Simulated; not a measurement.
Results at the PBE0-D4/def2-TZVP geometry: LUMO energy (ωB97M-V/def2-TZVPP) 2.40 eV; HOMO–LUMO gap (ωB97M-V/def2-TZVPP) 12.89 eV; LUMO energy (PBE0/def2-TZVPP) 0.57 eV.

Which molecule gave them?
A. `[CH3][GeH]([CH3])[Cl]`
B. `[OH][GeH]([F])[SiH3]`
C. `C[O][GeH]([OH])[Cl]`
D. `[CH3][GeH2][CH2]Cl`

A. The others give `[CH3][GeH2][CH2]Cl`: 2.26, 12.32, 0.45; `C[O][GeH]([OH])[Cl]`: 1.89, 12.72, -0.02; `[OH][GeH]([F])[SiH3]`: 1.45, 12.10, -0.29.

Wall times of runs on species here: PBE0-D4/def2-TZVP vibrational analysis (3 runs), 94 s to 3.1 min each. They ran on 4 threads of various Arm Neoverse and Intel Xeon processors. Shared hosts; development build.
